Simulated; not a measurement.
Calculated with an electronic-structure code (gas phase, PBE0-D4/def2-TZVP geometries, no zero-point term in ΔE). CCSD(T)/CBS adds triple-zeta CCSD(T) − MP2 to the extrapolated MP2 energy (def2 sets, frozen cores). This one scheme is used for every species. DFT in def2-TZVPP. B3LYP here is the variant with VWN-RPA as its local correlation; programs differ in this. Each species was taken in one conformer, which may not be the lowest.

Consider the formal hydrolysis of a C–C bond: `CCC[BH][AlH2]` + H₂O → `OC[BH][AlH2]` + `CC`.

| level | ΔE (kJ/mol) | difference from CCSD(T)/CBS |
| --- | --- | --- |
| LDA (SPW92) | 53.8 | -6.8 |
| PBE-D4 | 49.8 | -10.8 |
| BLYP-D4 | 44.9 | -15.7 |
| r2SCAN-D4 | 49.9 | -10.7 |
| PBE0-D4 | 53.6 | -7.0 |
| B3LYP-D4 | 47.5 | -13.1 |
| BHLYP-D4 | 49.1 | -11.5 |
| CAM-B3LYP-D4 | 46.4 | -14.2 |
| ωB97M-V | 52.7 | -7.9 |
| PBE-QIDH | 56.2 | -4.4 |
| BHLYP | 39.6 | -21.0 |
| LC-ωPBE | 48.2 | -12.4 |
| RPA@PBE/def2-TZVPP | 53.2 | -7.4 |
| MP2/def2-TZVPP | 64.3 | 3.7 |
| SCS-MP2/def2-TZVPP | 56.1 | -4.5 |
| CCSD/def2-TZVPP | 54.6 | -6.0 |
| CCSD(T)/CBS | 60.6 | 0 |

Largest T1 diagnostic among the species: 0.011.

Leaving LDA and LC-ωPBE aside and taking each functional with its dispersion term where it has one, the values spread over 11.3 kJ/mol, from BLYP-D4 to PBE-QIDH. LDA lies +11.3 kJ/mol from PBE without D4. The D4 term adds +11.7 kJ/mol with B3LYP and +6.7 kJ/mol with PBE0; it sums over pairs of atoms, weighted by their polarisabilities, and B3LYP, whose exchange is more repulsive, gets the larger term. At CCSD(T), def2-SVP lies −10.5 kJ/mol from the extrapolated value and def2-TZVPP −3.5 kJ/mol.

CCSD(T)/CBS has its own doubt, a few kJ/mol and more with outer-core shells, so smaller differences from it don't rank the levels.

Wall-clock times of runs on species here (3 to 15 atoms): BLYP-D4/def2-TZVPP single point (4 runs), 0.2 to 2.8 s each; CCSD(T)/def2-SVP single point (4 runs), 0.15 to 4.2 s each; CAM-B3LYP-D4/def2-TZVPP single point (4 runs), 0.25 to 3.8 s each; r2SCAN-D4/def2-TZVPP single point (4 runs), 0.45 to 6.5 s each; wB97M-V/def2-TZVPP single point (4 runs), 0.55 to 16 s each; PBE0-D4/def2-TZVP vibrational analysis (4 runs), 0.8 s to 3.1 min each. They ran on 2 to 4 threads of Arm Neoverse V2 (where recorded). Some hosts were shared, and the program was a development build.
